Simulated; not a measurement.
Species: Sn VI. Configuration: [Kr] 4d(3/2: 4, 5/2: 4) 5p(1/2: 1, 3/2: 0) (not the ground configuration). Method: Dirac Kohn-Sham, PBE, spin-unpolarised, spherical densities, finite nucleus; Fermi nuclear charge, rms radius 4.6519 fm; computed with a radial shooting solver on a logarithmic mesh with Libxc functionals.

Unscreened Slater integrals over Kohn-Sham orbitals (hartree). Large and small components are both included. Empty in this configuration: 5p3/2.

| integral | value |
|---|---|
| F0(5p1/2,5p1/2) | 0.43073 |
| F0(5p1/2,4d5/2) | 0.52592 |
| G3(5p1/2,4d5/2) | 0.055631 |
| F0(5p1/2,4d3/2) | 0.52672 |
| G1(5p1/2,4d3/2) | 0.058319 |
| F0(5p1/2,4p3/2) | 0.53707 |
| G2(5p1/2,4p3/2) | 0.039773 |
| F0(5p1/2,5p3/2) | 0.42528 |
| G2(5p1/2,5p3/2) | 0.23165 |
| F0(4d5/2,4d5/2) | 0.88462 |
| F2(4d5/2,4d5/2) | 0.45032 |
| F4(4d5/2,4d5/2) | 0.29912 |
| F0(4d5/2,4d3/2) | 0.88902 |
| F2(4d5/2,4d3/2) | 0.45240 |
| G2(4d5/2,4d3/2) | 0.45204 |
| G4(4d5/2,4d3/2) | 0.30029 |
| F0(4d5/2,4p3/2) | 0.94694 |
| F2(4d5/2,4p3/2) | 0.48266 |
| G1(4d5/2,4p3/2) | 0.61374 |
| G3(4d5/2,4p3/2) | 0.38045 |
| F0(4d5/2,5p3/2) | 0.51483 |
| F2(4d5/2,5p3/2) | 0.16301 |
| G1(4d5/2,5p3/2) | 0.054116 |
| G3(4d5/2,5p3/2) | 0.051316 |
| F0(4d3/2,4d3/2) | 0.89349 |
| F2(4d3/2,4d3/2) | 0.45460 |
| F0(4d3/2,4p3/2) | 0.95241 |
| F2(4d3/2,4p3/2) | 0.48626 |
| G1(4d3/2,4p3/2) | 0.61874 |
| G3(4d3/2,4p3/2) | 0.38376 |
| F0(4d3/2,5p3/2) | 0.51560 |
| F2(4d3/2,5p3/2) | 0.16162 |
| G1(4d3/2,5p3/2) | 0.052781 |
| G3(4d3/2,5p3/2) | 0.050318 |
| F0(4p3/2,4p3/2) | 1.0251 |
| F2(4p3/2,4p3/2) | 0.53938 |
| F0(4p3/2,5p3/2) | 0.52549 |
| F2(4p3/2,5p3/2) | 0.14273 |
| G0(4p3/2,5p3/2) | 0.029951 |
| G2(4p3/2,5p3/2) | 0.039047 |
| F0(5p3/2,5p3/2) | 0.42013 |
| F2(5p3/2,5p3/2) | 0.22960 |

Cost: the calculation behind this took 0.17 s of wall time on one thread (processor not recorded).
